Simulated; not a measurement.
PBE against B3LYP (VWN5) for H9Si4 (SMILES [SiH3][SiH][SiH2][SiH3]), multiplicity 2. Each level is taken at its own relaxed geometries (where no basis is named, def2-TZVP; DFT functionals carry a dispersion term only where D3 is named).

The structure compared is the lowest at B3LYP (VWN5) among those that both levels reach and that pass the checks made (modes over 15 cm⁻¹, clear bonding, no singlet with degenerate open orbitals and, where defined, T1 under 0.022 for singlets or 0.03 for open shells and <S²> within 0.1 of the pure value). Its geometry at B3LYP (VWN5):

```xyz
13

Si     2.1626     1.4077    -0.2639
Si     1.3828    -0.7897    -0.4467
Si    -0.6533    -1.3693     0.5551
Si    -2.4157     0.0044    -0.1805
H      3.3386     1.5912    -1.1494
H      2.5657     1.7543     1.1244
H      1.0925     2.3440    -0.6859
H      2.4533    -1.7884    -0.1722
H     -0.9541    -2.7821     0.2024
H     -0.5672    -1.2904     2.0406
H     -3.6895    -0.4013     0.4643
H     -2.1436     1.4221     0.1637
H     -2.5721    -0.1025    -1.6520
```
Charge 0, spin multiplicity 2.

```
quantity                                 PBE  B3LYP (VWN5)  PBE − B3LYP (VWN5)
-------------------------------------  -----  ------------  ------------------
mean Si–H bond (Å)                     1.499         1.486              +0.013
mean Si–Si bond (Å)                    2.340         2.344              -0.005
highest mode (cm⁻¹)                     2169          2226                 -56
harmonic zero-point energy (kcal/mol)  45.21         46.84               -1.63
```

The ab initio and DFT runs are unrestricted. Only some starts were tried; other isomers or loose complexes may lie lower. Modes are matched by rank, not by symmetry. 

B3LYP (VWN5) is itself an approximate functional, so these are differences between two approximations. Differences are taken before rounding.
Like structures have the same bonds, angles within 12° and torsions within 30°; open shells and d-metal species must also agree within 0.045 Å and 12 % in the top mode, and such a diatomic may not be both longer by over 0.015 Å and stiffer by over 3 % at one level, to screen out the grossest mismatches of electronic state.
Bonds are judged by distance (1.2 times the sum of covalent radii, 1.32 for bridging hydrogen, 1.5 where pieces are held stiffly; atoms across a flat four-ring of two O, N, S or halogen bridges, and doubly bridged s-block atoms, are not joined).
